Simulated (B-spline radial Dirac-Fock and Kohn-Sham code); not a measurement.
How the binding energies of Hf⁴⁺ add up

System: Hf⁴⁺ in the configuration [Xe] 4f14, inside a Watson sphere of charge -4 and radius 1.8 Å (a model of the Madelung potential; inside it an electron's potential energy is raised by 32.0 eV); nuclear rms radius 5.347 fm (A = 180).

These are calculated numbers from an atomic code on a B-spline grid; the model is multi-electron Dirac-Fock with separately optimised hole states, Breit and Lamb-shift corrections added in first order. Electron correlation is not included. Energies are counted from the vacuum level.

All terms are in eV, carry their sign (relaxation lowers the binding energy) and add up to the binding energy; ⟨r⟩ is the mean radius of the orbital in the initial state.

```
  subshell  −ε (Koopmans)  relaxation    Breit  self-energy  vacuum polarisation  binding energy  ⟨r⟩ (bohr)
    K (1s)        65763.3      -85.28  -209.23      -134.08                24.68         65359.4       0.019
   L1 (2s)        11386.7      -50.52   -23.06       -19.04                 3.28         11297.4       0.080
L2 (2p1/2)        10850.9      -54.87   -38.21         0.03                 0.12         10758.0       0.066
L3 (2p3/2)         9656.5      -52.03   -23.40        -1.34                -0.12          9579.6       0.074
   M1 (3s)         2660.5      -28.24    -4.12        -4.34                 0.73          2624.5       0.208
M2 (3p1/2)         2423.8      -29.19    -7.08        -0.08                 0.03          2387.4       0.198
M3 (3p3/2)         2163.6      -27.69    -3.99        -0.33                -0.03          2131.5       0.212
M4 (3d3/2)         1768.5      -30.25    -3.01         0.31                -0.04          1735.5       0.186
M5 (3d5/2)         1712.3      -29.71    -1.88         0.16                -0.03          1680.8       0.191
   N1 (4s)          573.7      -10.83    -0.83        -1.03                 0.17           561.1       0.469
N2 (4p1/2)          475.6      -10.58    -1.44        -0.01                 0.01           463.5       0.476
N3 (4p3/2)          415.5       -9.50    -0.71        -0.06                -0.01           405.2       0.507
N4 (4d3/2)          254.0       -8.98    -0.39         0.07                -0.01           244.7       0.530
N5 (4d5/2)          242.7       -8.61    -0.16         0.04                -0.01           234.0       0.541
N6 (4f5/2)          41.21       -6.86     0.09         0.04                 0.00           34.47       0.650
N7 (4f7/2)          39.27       -6.65     0.16         0.04                 0.00           32.81       0.661
   O1 (5s)          88.73       -1.22    -0.12        -0.17                 0.03           87.25       1.142
O2 (5p1/2)          57.33       -1.05    -0.18         0.01                 0.00           56.11       1.252
O3 (5p3/2)          48.75       -0.83    -0.07         0.00                 0.00           47.84       1.342
```

For the deepest level, K (1s), the Breit terms make up -0.320 % of the binding energy, QED -0.167 % and orbital relaxation -0.130 %.
